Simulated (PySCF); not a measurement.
Species: C₄H₄FN₂ (doublet state).
Cartesian coordinates in Å at the GFN2-xTB level; atoms count from 1:
```
atom  x, y, z in Å
N1     1.7758    2.2576    0.1356
C2     1.6523    1.1201    0.2349
C3     1.4676   -0.2809    0.3588
N4     0.4930   -0.9613   -0.0865
C5    -0.6205   -0.3332   -0.7578
C6    -1.6163   -0.0903    0.2991
F7    -2.6315   -0.9439    0.4354
H8     2.2419   -0.8142    0.9006
H9    -0.3353    0.6113   -1.2470
H10   -1.0140   -1.0414   -1.4892
H11   -1.4075    0.4789    1.1903
```

The hyperfine couplings belong to this conformer and change with its torsions.

As a line formula: `N#C/C=N\C[CH]F` [radical].

Method used: PySCF, UKS B3LYP, pcH-1 on C F H N, non-relativistic, mean-field spin-orbit, GIAO. Geometry: GFN2-xTB, one conformer, isolated molecule. A GFN2-xTB geometry isn't a minimum of the functional, and hyperfine couplings can be far from their values at a DFT geometry. Stability of the SCF solution: not tested.

The largest Mulliken spin populations are on C6 (+0.91), C3 (+0.08), F7 (+0.08) and C5 (-0.06). No atom but C6 exceeds +0.15. The angles at C6 add up to 355.8°, so it is nearly planar; its axial dipolar tensor and the negative coupling of its proton fit spin in a p orbital normal to that plane.

Task: List the C–H protons on four-coordinate carbons next to a three-coordinate spin centre, with their couplings and θ (C–H bond against the normal to the plane of the centre's neighbours, projected along the bond that joins the two).

Result: 
| β H | on | centre | θ (°) | cos²θ | a (G) |
| --- | --- | --- | --- | --- | --- |
| H9 | C5 | C6 | 39 | 0.61 | +21.85 |
| H10 | C5 | C6 | 84 | 0.01 | +0.72 |

Couplings in gauss use g_iso = 2.0036.

Run time: the PySCF run behind this (11 atoms in its input) took 37 s of wall time on one thread of Arm Neoverse V1, with a peak memory of 0.74 GiB. The host was shared, so the time is rough.
